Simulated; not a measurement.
Values are calculated unless marked as measured or tabulated.
All-electron atom: Rf75+ in [Ar] 3d10 4s1.

Level of theory: Dirac Kohn-Sham, PBE, spin-unpolarised, spherical densities, point nucleus (a radial shooting solver on a logarithmic mesh with Libxc functionals).

Energy parts (eV):
total: -903578.17
kinetic: 1253992.93
electron-nucleus: -2269457.17
Hartree: 122601.69
exchange-correlation: -10715.62

Orbitals (lengths in bohr, moments of r in powers of bohr; r(90%) holds 90 % of the orbital's charge):
\begin{tabular}{lrrrr}
orbital & occ. & eigenvalue (eV) & r(90%) & small-component weight \\ \hline
1s1/2 & 2 & -163220.7 & 0.0211 & 1.72e-01 \\
2s1/2 & 2 & -36260.02 & 0.0736 & 4.18e-02 \\
2p1/2 & 2 & -35270.85 & 0.0630 & 4.19e-02 \\
2p3/2 & 4 & -28016.04 & 0.0789 & 3.34e-02 \\
3s1/2 & 2 & -13117.83 & 0.176 & 1.51e-02 \\
3p1/2 & 2 & -12692.79 & 0.168 & 1.50e-02 \\
3p3/2 & 4 & -10887.59 & 0.195 & 1.26e-02 \\
3d3/2 & 4 & -10294.70 & 0.172 & 1.24e-02 \\
3d5/2 & 6 & -9952.507 & 0.179 & 1.19e-02 \\
4s1/2 & 1 & -6561.972 & 0.333 & 7.14e-03 \\
4p1/2 & 0 & -6375.397 & 0.329 & 7.04e-03 \\
4p3/2 & 0 & -5722.512 & 0.366 & 6.24e-03 \\
4d3/2 & 0 & -5469.508 & 0.352 & 6.05e-03 \\
4d5/2 & 0 & -5341.513 & 0.361 & 5.87e-03 \\
5s1/2 & 0 & -3931.523 & 0.542 & 4.18e-03 \\
\end{tabular}

The highest occupied level is 4s1/2 at -6562.0 eV. The density falls to 0.001 e/bohr^3 at r = 0.58 bohr. Summed over all electrons, <r^2> = 0.3762 bohr^2, which gives a Langevin (diamagnetic) susceptibility term of -0.298 x 10^-6 cm^3/mol.

Timing: the calculation behind this took 0.05 s on one thread (processor not recorded).
